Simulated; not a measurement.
The same ligand exchange along the group Ti, Zr, Hf.

Gas-phase electronic energies from the program, PBE0-D4/def2-TZVP geometries. CCSD(T)/CBS is the MP2 limit (def2-TZVPP, def2-QZVPP) plus CCSD(T) − MP2 in def2-TZVPP, frozen cores. This one scheme is used for every species. Functionals use def2-TZVPP. def2 core potentials past Kr. For Br, Hf, Ti, Zr outer-core shells are correlated without core-valence functions, which leaves a few kJ/mol of doubt a bond. Scalar relativity is left out up to krypton.

```
                                                        reaction  CCSD(T)/CBS(def2) (kJ/mol)
`C#[C][Ti]([F])([F])[F]` + HBr → `[F][Ti]([F])([F])[Br]` + `C#C`                        -120
`C#[C][Zr]([F])([F])[F]` + HBr → `[F][Zr]([F])([F])[Br]` + `C#C`                           ?
`C#[C][Hf]([F])([F])[F]` + HBr → `[F][Hf]([F])([F])[Br]` + `C#C`                        -127
```

Task: Fill in the missing values. (An estimate is asked.)

Result: Computed: `C#[C][Zr]([F])([F])[F]` + HBr → `[F][Zr]([F])([F])[Br]` + `C#C`: -132.3 kJ/mol.

Largest T1 diagnostic: 0.023, for `C#[C][Ti]([F])([F])[F]`.

Wall-clock times of runs on species here (2 to 7 atoms): PBE0-D4/def2-TZVPP single point (8 runs), 0.4 to 3.4 s each; CCSD(T)/def2-TZVPP single point (8 runs), 0.89 s to 3.8 min each. They ran on 2 to 4 threads of various AMD EPYC and Arm Neoverse processors (where recorded). Some hosts were shared with other jobs. The program was a development build.
